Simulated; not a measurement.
Values are calculated unless marked as measured or tabulated.
Polarisability of neutral neptunium, [Rn] 5f4 6d1 7s2, at imaginary frequency. Code: a radial shooting solver on a logarithmic mesh with Libxc functionals. Model: scalar-relativistic Kohn-Sham, exchange-only LDA, spin-polarised, spherical densities, finite nucleus; open shells are filled with parallel spins first (spin-orbit coupling, left out, can overturn this in heavy ions); Fermi nuclear charge, rms radius 5.7436 fm. Response by self-consistent Sternheimer equations with the Hartree and adiabatic exchange-only LDA kernel, the relativistic mass of each level held fixed and spin-orbit coupling left out.

| w (hartree) | alpha1(iw) (bohr^3) |
|---|---|
| 0.00266 | 157.8 |
| 0.0143 | 155.0 |
| 0.0360 | 143.0 |
| 0.0697 | 118.5 |
| 0.118 | 87.01 |
| 0.186 | 57.88 |
| 0.280 | 36.64 |
| 0.413 | 23.04 |
| 0.605 | 14.61 |
| 0.892 | 9.211 |
| 1.35 | 5.550 |
| 2.12 | 3.049 |
| 3.59 | 1.446 |
| 6.94 | 0.5283 |
| 17.5 | 0.1168 |

Static values: alpha1 = 157.9 bohr^3 (23.39 angstrom^3; uncoupled 325.6). Recommended static value: 151 bohr^3 (Schwerdtfeger and Nagle, 2023 table).

Cost: the run behind this took 2.3 s on one thread (processor not recorded).
